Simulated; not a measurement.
Values are calculated unless marked as measured or tabulated.
Th1.25+, 88.75 electrons, occupied as [Rn] 6d(up 1, down 1) 7s(up 0.75, down 0) (fractional occupations, a model configuration). Code: a radial shooting solver on a logarithmic mesh with Libxc functionals. Model: scalar-relativistic Kohn-Sham, r2SCAN, spin-polarised, spherical densities, finite nucleus; meta-GGA in the generalised Kohn-Sham scheme; Fermi nuclear charge, rms radius 5.7848 fm.

Unscreened Slater integrals over Kohn-Sham orbitals (hartree). They are taken over the spin-up orbitals.

integral      value
F0(6d,6d)   0.31216
F2(6d,6d)   0.16459
F4(6d,6d)   0.10937
F0(6d,7s)   0.26503
G2(6d,7s)  0.098624
F0(6d,6p)   0.36649
F2(6d,6p)   0.17048
G1(6d,6p)   0.18130
G3(6d,6p)   0.11373
F0(6d,6s)   0.38131
G2(6d,6s)  0.088832
F0(7s,7s)   0.23993
F0(7s,6p)   0.29059
G1(7s,6p)  0.029915
F0(7s,6s)   0.29780
G0(7s,6s)  0.013576
F0(6p,6p)   0.47895
F2(6p,6p)   0.26180
F0(6p,6s)   0.52089
G1(6p,6s)   0.32789
F0(6s,6s)   0.58184

Derived for the open shells (J is the average intra-shell exchange parameter used in DFT+U). 6d: Racah B = F2/49 - 5 F4/441 = 0.002119 hartree, C = 35 F4/441 = 0.008680 hartree, C/B = 4.10, F4/F2 = 0.664, J = (F2 + F4)/14 = 0.01957 hartree.

Time and hardware: the calculation behind this took 0.38 s on one thread (processor not recorded).
